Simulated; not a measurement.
Cartesian coordinates (Å):
```xyz
7

C     -0.7381     0.6389    -0.1978
C     -0.7412    -0.6442     0.1668
Si     0.9353     0.0036     0.0205
H     -1.4983     1.3753    -0.4240
H     -1.5049    -1.3862     0.3606
H      1.7480     0.3399     1.2108
H      1.8014    -0.3264    -1.1334
```
Charge 0, multiplicity 1.

Method: frozen-core CCSD(T)/cc-pVQZ // ωB97X-D3(BJ)/def2-TZVP.

```json
{
  "HF energy": "-366.96553 Ha",
  "MP2 correlation energy": "-0.46354 Ha"
}
```

**Question.** Estimate the CCSD correlation energy, the (T) correction, the total energy and the T1 diagnostic.

**Answer.** 
```
Quantity                        Result
-----------------------  -------------
CCSD correlation energy    -0.48776 Ha
(T) correction             -0.02415 Ha
CCSD(T) total energy     -367.47745 Ha
T1 diagnostic                    0.013
```
